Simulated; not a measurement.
Ionisation of the lawrencium ion Lr2+, [Rn] 5f14 7s1, to [Rn] 5f14 as the strength of local exchange is varied. Calculated with a radial shooting solver on a logarithmic mesh with Libxc functionals: scalar-relativistic Kohn-Sham, Slater X-alpha exchange (alpha = 2/3 is LDA exchange), no correlation, spin-polarised, spherical densities, point nucleus; open shells are filled with parallel spins first (spin-orbit coupling, left out, can overturn this in heavy ions).

[
 {"alpha": "0.605", "E(Lr2+) (hartree)": "-37467.6395", "exchange (hartree)": "-501.4135", "IE (eV)": "21.011", "-e of the level emptied (eV)": "17.660 (7s)", "<r> of it (bohr)": "3.031"},
 {"alpha": "0.667", "E(Lr2+) (hartree)": "-37519.6065", "exchange (hartree)": "-553.6083", "IE (eV)": "21.523", "-e of the level emptied (eV)": "18.202 (7s)", "<r> of it (bohr)": "2.997"},
 {"alpha": "0.755", "E(Lr2+) (hartree)": "-37593.4969", "exchange (hartree)": "-627.9486", "IE (eV)": "22.261", "-e of the level emptied (eV)": "18.985 (7s)", "<r> of it (bohr)": "2.949"},
 {"alpha": "0.855", "E(Lr2+) (hartree)": "-37677.6494", "exchange (hartree)": "-712.7921", "IE (eV)": "23.112", "-e of the level emptied (eV)": "19.893 (7s)", "<r> of it (bohr)": "2.897"},
 {"alpha": "0.869", "E(Lr2+) (hartree)": "-37689.4465", "exchange (hartree)": "-724.7012", "IE (eV)": "23.233", "-e of the level emptied (eV)": "20.022 (7s)", "<r> of it (bohr)": "2.890"},
 {"alpha": "0.875", "E(Lr2+) (hartree)": "-37694.5036", "exchange (hartree)": "-729.8074", "IE (eV)": "23.285", "-e of the level emptied (eV)": "20.078 (7s)", "<r> of it (bohr)": "2.887"},
 {"alpha": "0.935", "E(Lr2+) (hartree)": "-37745.1137", "exchange (hartree)": "-780.9467", "IE (eV)": "23.805", "-e of the level emptied (eV)": "20.635 (7s)", "<r> of it (bohr)": "2.857"}
]

NIST Atomic Spectra Database: 21.80 eV (theoretical). The Delta-SCF value meets it near alpha = 0.70.

Timing: 14 timed runs behind this took 0.6 to 0.67 s of wall time each (median 0.62 s), on one thread (processor not recorded).
